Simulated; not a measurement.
Reactions of Cl2FH3Si2, SMILES `F[SiH2][SiH](Cl)Cl`.

Program: an electronic-structure code. Geometries: PBE0-D4/def2-TZVP. ΔE: electronic, gas phase. CBS: MP2 limit from def2 TZ/QZ plus the TZ coupled-cluster correction, frozen cores. This one scheme is used for every species. Each species was taken in one conformer, which may not be the lowest.

**Question.** Order these by ΔE at CCSD(T)/CBS, lowest first. (Estimate.)
A. `F[SiH2][SiH](Cl)Cl` + H₂O → `O[SiH](Cl)Cl` + `F[SiH3]`
B. `F[SiH2][SiH](Cl)Cl` + `C[SiH2]Cl` → `C[SiH](Cl)[SiH2]F` + `Cl[SiH2]Cl`
C. `F[SiH2][SiH](Cl)Cl` + `O[SiH](O)O` → `O[SiH](O)O[SiH2]F` + `Cl[SiH2]Cl`
D. `F[SiH2][SiH](Cl)Cl` + `BNB` → `BN(B)[SiH2]F` + `Cl[SiH2]Cl`
E. `F[SiH2][SiH](Cl)Cl` + `N[Si](O)(O)F` → `O[Si](O)(F)N[SiH2]F` + `Cl[SiH2]Cl`
F. `F[SiH2][SiH](Cl)Cl` + CH₄ → `C[SiH](Cl)[SiH2]F` + HCl
G. `F[SiH2][SiH](Cl)Cl` + `[SiH3]S` → `[SiH3]S[SiH](Cl)Cl` + `F[SiH3]`
H. `F[SiH2][SiH](Cl)Cl` + `N=C=O` → `O=C=N[SiH](Cl)Cl` + `F[SiH3]`

**Answer.** C (-141.8 kJ/mol), A (-120.1 kJ/mol), H (-109.0 kJ/mol), E (-91.0 kJ/mol), G (-81.5 kJ/mol), D (-58.5 kJ/mol), B (-0.7 kJ/mol), F (+95.0 kJ/mol).

Largest T1 diagnostic: 0.018, for `N=C=O`.

Wall-clock times of runs on species here: PBE0-D4/def2-TZVP vibrational analysis (16 runs), 0.8 s to 3.8 min each. They ran on 2 to 4 threads of various Arm Neoverse and Intel Xeon processors (where recorded). Some shared hosts; development build.
